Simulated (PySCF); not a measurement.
The multiplicity was assumed; other spin states weren't computed.

Delta-SCF ions had no search for a lower state. Excitations are Tamm–Dancoff values on a coarser integration grid. The basis has no diffuse functions, so Rydberg states are missing or too high.

Cl2CoH12N4 (charge +1), start 2 (charge 1, multiplicity 1)

Computed with TPSSh-D3(BJ)/def2-TZVP // PBE-D3(BJ)/def2-SVP in PySCF.

HOMO: -10.57 eV
LUMO: -6.99 eV
HOMO–LUMO gap: 3.58 eV
S1 excitation (TDA): 2.20 eV
S1 oscillator strength: 0.001
T1 excitation (TDA): 1.47 eV
S1–T1 gap (TDA): 0.73 eV
vertical ionisation energy (Delta-SCF): 12.77 eV
vertical electron affinity (Delta-SCF): 5.00 eV
charge on the central atom (Mulliken): -0.01 e
charge on the central atom (meta-Löwdin): 0.95 e
total energy: -2529.5962 Ha
cost: roughly 2.5 core-hours

Bond lengths (Å): Co1–Cl2 2.251, Co1–N3 1.998, Co1–N7 1.971, Co1–N11 1.971, Co1–Cl15 2.251, Co1–N16 1.998, N3–H4 1.032, N3–H5 1.032, N3–H6 1.040, N7–H8 1.036, N7–H9 1.032, N7–H10 1.036, N11–H12 1.032, N11–H13 1.036, N11–H14 1.036, N16–H17 1.032, N16–H18 1.032, N16–H19 1.040. Angles (°): Cl2–Co1–N3 180.0, Cl2–Co1–N7 86.8, Cl2–Co1–N11 86.8, Cl2–Co1–Cl15 94.9, Cl2–Co1–N16 85.1, N3–Co1–N7 93.2, N3–Co1–N11 93.2, N3–Co1–Cl15 85.1, N3–Co1–N16 94.9, N7–Co1–N11 170.6, N7–Co1–Cl15 86.8, N7–Co1–N16 93.2, N11–Co1–Cl15 86.8, N11–Co1–N16 93.2, Cl15–Co1–N16 180.0, Co1–N3–H4 117.1, Co1–N3–H5 117.1, Co1–N3–H6 101.0, H4–N3–H5 106.1, H4–N3–H6 107.3, H5–N3–H6 107.3, Co1–N7–H8 105.2, Co1–N7–H9 122.2, Co1–N7–H10 105.1, H8–N7–H9 108.5, H8–N7–H10 106.2, H9–N7–H10 108.5, Co1–N11–H12 122.2, Co1–N11–H13 105.2, Co1–N11–H14 105.2, H12–N11–H13 108.5, H12–N11–H14 108.5, H13–N11–H14 106.2, Co1–N16–H17 117.1, Co1–N16–H18 117.1, Co1–N16–H19 101.0, H17–N16–H18 106.1, H17–N16–H19 107.3, H18–N16–H19 107.3.
Charge +1, spin multiplicity 1.
